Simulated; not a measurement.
Program: an electronic-structure code.

Input file:

```yaml
crystal:
  periodic: [false, false, false]
  atoms:
    - { symbol: Si, position_ang: [0.359018, 0.027952, 0.010396] }
    - { symbol: H, position_ang: [0.574544, 0.500721, 1.387297] }
    - { symbol: H, position_ang: [1.596953, 0.017617, -0.802703] }
    - { symbol: F, position_ang: [-0.696481, 0.969293, -0.789288] }
    - { symbol: F, position_ang: [-0.209869, -1.493946, -0.0181] }
    - { symbol: O, position_ang: [-2.219473, -0.076743, 1.319039] }
    - { symbol: H, position_ang: [-2.543567, 0.421339, 0.554597] }
    - { symbol: H, position_ang: [-2.245725, -0.995933, 1.015964] }
basis:
  gaussian: { orbitals: def2-SVP }
hamiltonian:
  xc: b3lyp
neb:
  order_check: false
  images: 7
  f_tol: 0.5
  max_iterations: 8
  final_atoms:
    - { symbol: Si, position_ang: [-0.17418606, -0.30586422, -0.82328338] }
    - { symbol: H, position_ang: [-1.16450907, 0.78106455, 3.59226901] }
    - { symbol: H, position_ang: [1.2246008, -0.40451585, -0.39970997] }
    - { symbol: F, position_ang: [-0.43741786, 1.08467676, -1.59838425] }
    - { symbol: F, position_ang: [-0.52743324, -1.46193398, -1.89218292] }
    - { symbol: O, position_ang: [-1.13521913, -0.42690276, 0.49854564] }
    - { symbol: H, position_ang: [-2.09503306, -0.38360281, 0.40454193] }
    - { symbol: H, position_ang: [-1.07540238, 0.48737831, 2.89540594] }
  initial_path: idpp
  relax_end_points: true
```

Command:

```bash
$ dft run input.yaml --threads 1 --pin off --max-ram 2048MiB --backend cpu --events-out ev --progress --plain --runs-dir out
```

Problem. What happens when this is run?

Solution. The program refused the input.

```
Error: invalid value for `basis.gaussian`: such a run doesn't read neb.relax_end_points; remove what it names
```

The B3LYP/def2-SVP path search behind this (8 atoms in its input) lasted 0.03 s of wall time on one thread of Arm Neoverse V1. The host was shared, so the time is rough. The program was a development build.
